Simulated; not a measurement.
Consider the cleavage of the Sb–Si bond: `[SiH3][SbH2]` + `C#CO` → `C#C[O][SbH2]` + SiH₄.

Program: an electronic-structure code. Geometries: PBE0-D4/def2-TZVP. ΔE: electronic, gas phase. CCSD(T)/CBS is the MP2 limit (def2-TZVPP, def2-QZVPP) plus CCSD(T) − MP2 in def2-TZVPP, frozen cores. This one scheme is used for every species. DFT in def2-TZVPP. def2 core potentials past Kr. For Sb outer-core shells are correlated without core-valence functions, which leaves a few kJ/mol of doubt a bond. Each species was taken in one conformer, which may not be the lowest.

`[SiH3][SbH2]`:

Cartesian coordinates in Å:
```
Si 0.161 -0.044 -0.937
Sb -1.108 0.232 1.286
H 0.003 1.202 -1.733
H -0.447 -1.169 -1.695
H 1.609 -0.315 -0.743
H 0.122 1.248 1.895
H -0.341 -1.154 1.928
```

`C#CO`:

Cartesian coordinates in Å:
```
C -0.948 -0.528 -0.249
C 0.012 0.164 -0.060
O 1.018 0.972 0.106
H -1.795 -1.146 -0.413
H 1.713 0.538 0.615
```

`C#C[O][SbH2]`:

```xyz
7

C     0.743    0.338   -1.664
C    -0.084   -0.216   -0.989
O    -0.973   -0.816   -0.285
Sb   -1.012   -0.544    1.715
H     1.464    0.818   -2.278
H     0.680   -0.733    1.894
H    -0.818    1.154    1.607
```

SiH₄:

```xyz
5

Si    0.000    0.000    0.000
H     1.190    0.173   -0.871
H    -1.159   -0.426   -0.825
H    -0.315    1.287    0.669
H     0.284   -1.035    1.026
```

CCSD(T)/CBS gives +4.0 kcal/mol.

Question: Another level gave +5.2 kcal/mol. Which?
A. BLYP/def2-TZVPP
B. PBE0/def2-TZVPP
C. MP2/def2-TZVPP
D. PBE-D4/def2-TZVPP

Answer: D. PBE-D4 5.2, MP2/def2-TZVPP 3.6, BLYP 0.6, PBE0 6.8 kcal/mol.

Largest T1 diagnostic among the species: 0.015.

Leaving LDA and LC-ωPBE aside and taking each functional with its dispersion term where it has one, the values, not all of them listed here, spread over 6.6 kcal/mol, from BLYP-D4 to HSE06-D4. LDA lies +2.1 kcal/mol from PBE without D4. In def2-TZVPP, CCSD(T) changes the Hartree–Fock value by +2.0 kcal/mol (the triples alone add −0.2 kcal/mol) and MP2 changes it by +2.0 kcal/mol. At CCSD(T), def2-SVP lies +0.8 kcal/mol from the extrapolated value and def2-TZVPP −0.4 kcal/mol.

CCSD(T)/CBS has its own doubt, a few kJ/mol and more with outer-core shells, so smaller differences from it don't rank the levels.

Wall-clock times of runs on species here (5 to 7 atoms): BLYP-D4/def2-TZVPP single point (4 runs), 0.4 to 1.9 s each on 2 to 4 threads; CCSD(T)/def2-SVP single point (4 runs), 0.15 to 3.3 s each on 2 to 4 threads; LC-wPBE/def2-TZVPP single point (3 runs), 0.55 to 2.6 s each on 2 to 4 threads; PBE0-D4/def2-TZVP relaxation (4 runs), 2 to 22 s each on 2 to 4 threads; CCSD(T)/def2-QZVPP single point (3 runs), 6.5 to 33 s each on 2 to 4 threads, plus one NVIDIA H100 GPU for one of the runs; PBE0-D4/def2-TZVP vibrational analysis (4 runs), 9 to 92 s each on 2 to 4 threads. They ran on AMD EPYC 9B14 or Arm Neoverse V2 (where recorded). Some hosts and some GPUs were shared, so the times are rough. The program was a development build.
